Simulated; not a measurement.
Stepwise reaction of `FC(F)(F)O[SiH2]OC(F)(F)F` with hydrogen, as a gas-phase model of exchange steps in deposition or etching. ΔE in kJ/mol.

Program: an electronic-structure code. Geometries: PBE0-D4/def2-TZVP. ΔE: electronic, gas phase. CCSD(T)/CBS adds triple-zeta CCSD(T) − MP2 to the extrapolated MP2 energy (def2 sets, frozen cores). This one scheme is used for every species. DFT in def2-TZVPP. B3LYP here is the variant with VWN-RPA as its local correlation; programs differ in this. One conformer a species, not always the lowest.

```tsv
step	reaction	PBE-D4	B3LYP-D4	ωB97M-V	CCSD(T)/CBS
1	`FC(F)(F)O[SiH2]OC(F)(F)F` + H₂ → `FC(F)(F)O[SiH3]` + `OC(F)(F)F`	71.0	80.3	79.6	79.6
```

Task: Give the row of step 2, `FC(F)(F)O[SiH3]` + H₂ → SiH₄ + `OC(F)(F)F`. (Best estimate.)

Result: the program gave:
| step | reaction | PBE-D4 | B3LYP-D4 | ωB97M-V | CCSD(T)/CBS |
| --- | --- | --- | --- | --- | --- |
| 2 | `FC(F)(F)O[SiH3]` + H₂ → SiH₄ + `OC(F)(F)F` | 52.9 | 63.0 | 61.8 | 64.0 |

Task: By hand: ΔE of the 2 steps together at CCSD(T)/CBS.

Result: (79.6) + (64.0) = 143.6 kJ/mol, or 71.8 kJ/mol a step.

In ΔE each step is lower than the one before. All are uphill at CCSD(T)/CBS. PBE-D4 differs from CCSD(T)/CBS by -11.1 to -8.6 kJ/mol a step. Isolated molecules leave out the surface, adducts and barriers. Largest T1 diagnostic: 0.012.

Wall times of runs on species here: PBE0-D4/def2-TZVP vibrational analysis (5 runs), 0.15 s to 2.3 min each. They ran on 2 to 4 threads of AMD EPYC 7R13 or Arm Neoverse V1 (where recorded), plus one NVIDIA H100 GPU for one of the runs. Some shared hosts and GPUs; development build.
